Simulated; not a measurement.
Calculated with an electronic-structure code (gas phase, PBE0-D4/def2-TZVP geometries, no zero-point term in ΔE). CCSD(T)/CBS is the MP2 limit (def2-TZVPP, def2-QZVPP) plus CCSD(T) − MP2 in def2-TZVPP, frozen cores. This one scheme is used for every species. DFT in def2-TZVPP. B3LYP here is the variant with VWN-RPA as its local correlation; programs differ in this. def2 core potentials past Kr. For Hf outer-core shells are correlated without core-valence functions, which leaves a few kJ/mol of doubt a bond. Each species was taken in one conformer, which may not be the lowest.

Reaction (ligand exchange at the Hf–N bond): `CC[N](C)[Hf]([OH])([OH])[F]` + `N=C=O` → `O=C=[N][Hf]([OH])([OH])[F]` + `CCNC`

`CC[N](C)[Hf]([OH])([OH])[F]`:

```xyz
18

C     0.753   -1.415    1.618
C     0.032   -0.091    1.409
N    -0.482    0.104    0.069
C    -1.596   -0.752   -0.272
Hf    0.132    1.418   -1.345
O     1.436    2.560   -0.495
O     0.854    0.474   -2.872
F    -1.433    2.374   -1.951
H     1.599   -1.505    0.932
H     0.090   -2.268    1.452
H     1.131   -1.487    2.641
H    -0.794   -0.011    2.132
H     0.721    0.729    1.636
H    -2.003   -0.490   -1.256
H    -1.325   -1.815   -0.315
H    -2.420   -0.644    0.448
H     2.204    3.122   -0.468
H     1.100   -0.304   -3.363
```

`N=C=O`:

Cartesian coordinates in Å:
```
N -0.257 0.545 -0.472
C 0.315 -0.121 0.357
O 0.942 -0.646 1.181
H -1.000 0.222 -1.066
```

`O=C=[N][Hf]([OH])([OH])[F]`:

```xyz
9

O     2.922   -2.321    0.588
C     2.047   -1.556    0.500
N     1.147   -0.768    0.412
Hf   -0.410    0.549    0.202
O    -0.159    1.568   -1.392
O    -2.053   -0.420    0.172
F    -0.424    1.740    1.698
H    -0.169    2.038   -2.219
H    -2.901   -0.830    0.039
```

`CCNC`:

Z-matrix (Å, degrees):
```
C
C 1 1.514
H 1 1.092 2 110.6
H 1 1.092 2 111.0 3 120.6
H 1 1.094 2 111.0 3 -119.8
N 2 1.447 1 111.2 3 57.6
H 2 1.096 1 109.7 3 -61.5
H 2 1.106 1 109.7 3 -177.6
C 6 1.445 2 113.2 1 177.3
H 6 1.013 2 109.3 1 54.5
H 9 1.104 6 114.0 2 -54.9
H 9 1.094 6 109.5 2 65.4
H 9 1.092 6 109.9 2 -176.7
```

| level | ΔE (kJ/mol) | difference from CCSD(T)/CBS |
| --- | --- | --- |
| PBE0-D4 | -78.8 | -0.7 |
| B3LYP-D4 | -79.1 | -1.0 |
| ωB97M-V | -81.0 | -2.9 |
| r2SCAN | -80.0 | -1.9 |
| HF/def2-TZVPP | -116.8 | -38.7 |
| CCSD/def2-TZVPP | -82.0 | -3.9 |
| CCSD(T)/def2-TZVPP | -76.1 | 2.0 |
| HF/def2-QZVPP | -117.3 | -39.2 |
| SCS-MP2/def2-QZVPP | -81.2 | -3.1 |
| MP2/CBS(def2) | -76.5 | 1.6 |
| CCSD(T)/CBS | -78.1 | 0 |

Largest T1 diagnostic among the species: 0.018.

From PBE to PBE0 (25 % exact exchange), in def2-TZVPP and without D4, ΔE moves by −8.0 kJ/mol. The D4 term adds +10.0 kJ/mol with B3LYP and +6.0 kJ/mol with PBE0; it sums over pairs of atoms, weighted by their polarisabilities, and B3LYP, whose exchange is more repulsive, gets the larger term. In def2-TZVPP, CCSD(T) changes the Hartree–Fock value by +40.7 kJ/mol (the triples alone add +6.0 kJ/mol) and MP2 changes it by +42.2 kJ/mol.

CCSD(T)/CBS has its own doubt, a few kJ/mol and more with outer-core shells, so smaller differences from it don't rank the levels.

Wall times of runs on species here (4 to 18 atoms): PBE0-D4/def2-TZVPP single point (4 runs), 1.1 to 8 s each on 2 to 4 threads, plus one NVIDIA H100 GPU for one of the runs; B3LYP-D4/def2-TZVPP single point (4 runs), 1.5 to 14 s each on 2 to 4 threads, plus one NVIDIA H100 GPU for one of the runs; MP2/def2-QZVPP single point (3 runs), 3.9 to 29 s each on 2 to 4 threads, plus one NVIDIA H100 GPU for 2 of the runs; CCSD(T)/def2-TZVPP single point (4 runs), 3.2 s to 2 min each on 2 to 4 threads, plus one NVIDIA H100 GPU for 2 of the runs; CCSD(T)/def2-QZVPP single point, 28 s on 2 threads; PBE0-D4/def2-TZVP vibrational analysis (2 runs), 16 s to 2 min each on 2 to 4 threads. The processor was AMD EPYC 7R13 (where recorded). Some hosts and some GPUs were shared with other jobs. The program was a development build.
